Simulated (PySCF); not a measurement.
These compounds are isomers of formula C₈H₁₁FSi.

A. SMILES C#C[Si@](F)(C#CC)C(C)C
B. `C#C[Si@@H]1C[C@@H](C2CC2)[C@H]1F`
C. SMILES C1[C@H]2[SiH2][C@@H](C#CC)[C@@H]1[C@@H]2F
D. `F[C@@H]1CC[C@H]1C1=CC=C[SiH2]1`

Spectrum 1. ¹³C{¹H} NMR (computed): δ 159.3 (C), 156.7 (CH), 146.9 (CH), 132.1 (CH), 96.8 (CH), 50.7 (CH), 28.4 (CH2), 19.2 (CH2).

Spectrum 2. ¹³C{¹H} NMR (computed): δ 113.1 (C), 101.2 (CH), 88.1 (C), 82.0 (C), 22.5 (CH), 18.1 (CH3), 17.6 (CH3), 5.7 (CH3).

Spectrum 3. ¹³C{¹H} NMR (computed): δ 91.8 (CH), 87.7 (C), 82.1 (C), 50.5 (CH), 33.5 (CH), 21.1 (CH2), 13.6 (CH), 5.1 (CH3).

Spectrum 4. ¹³C{¹H} NMR (computed): δ 107.6 (CH), 95.9 (CH), 87.4 (C), 50.2 (CH), 18.2 (CH), 16.0 (CH2), 8.9 (CH2), 4.1 (CH2).

PySCF 2.14 calculation with GIAO PBE0/pcSseg-1 shieldings and coordinates at the GFN2-xTB level; isolated molecule, equivalent nuclei averaged, one conformer, relativity neglected.

Shifts are taken against calculated references (same method and geometry level): TMS for ¹³C. Splittings of carbon signals by F and P are missing where no couplings were computed. Shifts are as computed. Against solution values, carbons near 30 ppm lie about +3 ppm off and those near 130 ppm about +5 ppm. Of 1309 compounds with measured shifts, 239 miss one by over three times the rms of a fit or turn the order of signals round; such compounds aren't used in these exercises.

Problem. Match each spectrum to its structure.

Solution. 1–D, 2–A, 3–C, 4–B.

- Spectrum 1 (D): 8 ¹³C signals; δC 159.3 is a fully substituted alkene carbon; δC 156.7 is an alkene CH.
- Spectrum 2 (A): 8 ¹³C signals; δC 101.2 is a terminal alkyne carbon; δC 88.1 is an alkyne carbon.
- Spectrum 3 (C): 8 ¹³C signals; δC 91.8 is an sp3 CH bonded to F; δC 87.7 is an alkyne carbon.
- Spectrum 4 (B): 8 ¹³C signals; δC 95.9 is an sp3 CH bonded to F and Si; δC 87.4 is an alkyne carbon.

Cost: 4 timed runs behind this (PBE0/pcSseg-1 NMR shielding; inputs of 21 atoms) took 40 to 98 s of wall time each, on one thread of Arm Neoverse N1 or Arm Neoverse V2. The hosts were shared, so the times are rough.
